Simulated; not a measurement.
`N[SiH2]C(=O)[SeH]` at its PBE0-D4/def2-TZVP geometry, where that method's forces vanish. Total charge 0; spin multiplicity 1.

```json
{"atom": "N1", "x (Å)": "-1.020", "y (Å)": "0.628", "z (Å)": "1.539"}
{"atom": "Si2", "x (Å)": "-0.282", "y (Å)": "0.533", "z (Å)": "0.007"}
{"atom": "C3", "x (Å)": "0.710", "y (Å)": "-1.092", "z (Å)": "-0.312"}
{"atom": "O4", "x (Å)": "0.827", "y (Å)": "-1.988", "z (Å)": "0.468"}
{"atom": "Se5", "x (Å)": "1.573", "y (Å)": "-1.218", "z (Å)": "-2.084"}
{"atom": "H6", "x (Å)": "-0.457", "y (Å)": "0.773", "z (Å)": "2.362"}
{"atom": "H7", "x (Å)": "-1.823", "y (Å)": "0.057", "z (Å)": "1.749"}
{"atom": "H8", "x (Å)": "0.703", "y (Å)": "1.631", "z (Å)": "-0.149"}
{"atom": "H9", "x (Å)": "-1.315", "y (Å)": "0.576", "z (Å)": "-1.057"}
{"atom": "H10", "x (Å)": "1.083", "y (Å)": "0.099", "z (Å)": "-2.521"}
```

(1) For each bond, give half the difference of the two atoms' forces along it (eV/Å; positive pushes the atoms apart) under PBE-D4, r2SCAN-D4, B3LYP-D4, ωB97M-V in def2-TZVPP. (An estimate is asked.)

## Answers

(1) The program gave:
```json
{"bond": "N1–Si2", "length (Å)": "1.703", "PBE-D4": "0.14", "r2SCAN-D4": "0.02", "B3LYP-D4": "0.10", "ωB97M-V": "0.10"}
{"bond": "N1–H6", "length (Å)": "1.007", "PBE-D4": "0.19", "r2SCAN-D4": "0.02", "B3LYP-D4": "-0.01", "ωB97M-V": "-0.03"}
{"bond": "N1–H7", "length (Å)": "1.007", "PBE-D4": "0.19", "r2SCAN-D4": "0.02", "B3LYP-D4": "-0.01", "ωB97M-V": "-0.03"}
{"bond": "Si2–C3", "length (Å)": "1.931", "PBE-D4": "-0.41", "r2SCAN-D4": "-0.20", "B3LYP-D4": "-0.08", "ωB97M-V": "-0.02"}
{"bond": "Si2–H8", "length (Å)": "1.483", "PBE-D4": "0.05", "r2SCAN-D4": "-0.02", "B3LYP-D4": "-0.11", "ωB97M-V": "-0.15"}
{"bond": "Si2–H9", "length (Å)": "1.483", "PBE-D4": "0.05", "r2SCAN-D4": "-0.02", "B3LYP-D4": "-0.11", "ωB97M-V": "-0.15"}
{"bond": "C3–O4", "length (Å)": "1.194", "PBE-D4": "1.09", "r2SCAN-D4": "0.42", "B3LYP-D4": "0.22", "ωB97M-V": "0.14"}
{"bond": "C3–Se5", "length (Å)": "1.975", "PBE-D4": "0.08", "r2SCAN-D4": "0.16", "B3LYP-D4": "0.22", "ωB97M-V": "-0.03"}
{"bond": "Se5–H10", "length (Å)": "1.471", "PBE-D4": "0.24", "r2SCAN-D4": "-0.03", "B3LYP-D4": "0.04", "ωB97M-V": "-0.08"}
```

B3LYP here is the variant with VWN-RPA as its local correlation; programs differ in this.

Wall times of runs on this molecule (10 atoms): PBE-D4/def2-TZVPP single point, 2.3 s; PBE0-D4/def2-TZVPP single point, 2.7 s; r2SCAN-D4/def2-TZVPP single point, 3.8 s; B3LYP-D4/def2-TZVPP single point, 4.1 s; wB97M-V/def2-TZVPP single point, 8.5 s; PBE0-D4/def2-TZVP relaxation, 65 s. They ran on 4 threads of Intel Xeon Platinum 8488C. The hosts were shared with other jobs. The program was a development build.
